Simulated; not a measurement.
One reagent, a row of partners

Four-centre ligand exchange: CH₅AlO ([CH3][AlH][OH]) meets different reagents, and the same bond of it breaks. Each row is one chosen step, not always the lowest open to these reactants.

Gas-phase electronic energies, without zero-point energy, by CCSD(T) at an estimated basis limit (MP2 extrapolated from triple and quadruple zeta, plus CCSD(T) − MP2 in triple zeta); the program, def2-TZVPP and QZVPP, frozen cores, on PBE0-D4/def2-TZVP structures. Extrapolation: Hartree–Fock as exp(−7.88 √X), correlation as X^−2.97. All energies, in kJ/mol, count from the separated reactants, without counterpoise correction; the start and end structures are the complexes reached by relaxing down from the saddle, and deeper ones may exist. Brackets give SMILES, or, where every atom is bracketed, only which atoms are joined. Steps whose reference was doubtful or whose search ended elsewhere are left out.

| reactants | products | broken | formed | start structure | saddle | end structure |
| --- | --- | --- | --- | --- | --- | --- |
| CH₅AlO ([CH3][AlH][OH]) + H₂O | CH₅AlO₂ ([CH3][Al]([OH])[OH]) + H₂ | Al–H, H–O | Al–O, H–H | -83.5 | -14.4 | -127.7 |
| CH₅AlO ([CH3][AlH][OH]) + NH₃ | CH₆AlNO ([CH3][Al]([NH2])[OH]) + H₂ | Al–H, H–N | Al–N, H–H | -110.3 | ? | -76.5 |
| CH₅AlO ([CH3][AlH][OH]) + AsH₃ | CH₆AlAsO ([CH3][Al]([OH])[AsH2]) + H₂ | Al–H, As–H | Al–As, H–H | -12.8 | 85.7 | -49.4 |
| CH₅AlO ([CH3][AlH][OH]) + CH₄ | C₂H₇AlO ([CH3][Al]([CH3])[OH]) + H₂ | Al–H, C–H | Al–C, H–H | -9.2 | 154.5 | 18.1 |

**Question.** What is the height of the saddle for CH₅AlO ([CH3][AlH][OH]) + NH₃? (To be estimated.)

**Answer.** The calculation gives: 19.3 kJ/mol relative to the separated reactants, between the members at -14.4 and 85.7; above its start structure the barrier is 19.3 − (-110.3) ≈ 129.6 kJ/mol.

T1 diagnostic: at most 0.012. The filled d shells of As are correlated in sets not built for that, so values that involve them are less sure.

For scale, one of the runs: CCSD(T)/def2-TZVPP, 264 basis functions, launched by `dft run in.yaml --threads 8 --pin off --events-out ev --progress --plain --max-ram 19148MiB`. Hardware: 8 CPU threads of an Arm Neoverse V1, shared host. Wall time 2.4 min; peak host memory 6.4 GiB.
